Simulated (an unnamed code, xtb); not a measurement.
# C6H5FOS: 8 structures ranked

8 gas-phase structures of C6H5FOS, from a drawn sample of its isomers (lower ones may exist). Each was relaxed with GFN2-xTB; where two conformers were screened, the lower at r2SCAN-D4/def2-SVP is listed:

A. `CC1=C(F)C(=S)C=CO1`, a singlet
B. `CC1=CC(=S)C=C(F)O1`, a singlet
C. `CC(=O)c1cc(F)cs1`, a singlet
D. `CC1=C(F)OC=CC1=S`, a singlet
E. `CC1=CC(F)=COC1=S`, a singlet
F. `CC1=CC(=O)C=C(F)S1`, a singlet
G. `Cc1csc(C(=O)F)c1`, a singlet
H. `CC1=CSC(F)=CC1=O`, a singlet

Q: Which do you expect lowest at r2SCAN-D4/def2-SVP, and how would the others follow?

A: Calculated order at r2SCAN-D4/def2-SVP: G (0.0), C (17.6), H (23.1), B (23.3), F (24.1), D (24.8), A (28.7), E (30.8) kcal/mol. Less than 1 kcal/mol parts H and B; B and F; F and D, so the order within those pairs means little.

Energies above the lowest of each column, in kcal/mol; the last columns are at PBE-D3(BJ)/def2-SVP geometries and were run for some of them only (a dash: not run or not comparable):

| structure | GFN2-xTB | HF/STO-3G | r2SCAN-D4/def2-SVP | PBE-D3(BJ)/def2-SVP | CCSD(T)/def2-SVP + ΔMP2/def2-TZVPP |
| --- | --- | --- | --- | --- | --- |
| G | 0.0 | 0.0 | 0.0 | 0.0 | 0.0 |
| C | 11.5 | 8.1 | 17.6 | 17.1 | 16.6 |
| H | 18.9 | 14.8 | 23.1 | 22.3 | 23.9 |
| B | 7.3 | 21.3 | 23.3 | – | – |
| F | 19.1 | 14.8 | 24.1 | – | – |
| D | 8.9 | 24.7 | 24.8 | – | – |
| A | 12.1 | 27.5 | 28.7 | – | – |
| E | 9.0 | 28.1 | 30.8 | – | – |

Every level run on G puts it lowest or level with the lowest. Flexible structures stand in one conformer each, not always the lowest. Frequencies (GFN2-xTB) were run for C, G, H alone. ΔMP2 is the change of the MP2 energy from the smaller to the larger basis.

Over these structures GFN2-xTB departs from r2SCAN-D4/def2-SVP by 6.9 kcal/mol on average once a common shift is removed. The r2SCAN-D4/def2-SVP energy: about 2.6 s on a shared host (unnamed code, xtb 6.7.1).

Hardware used for the timed runs behind this: 4 threads of Arm Neoverse V1. The machines were shared with other jobs. The unnamed code was a development build.
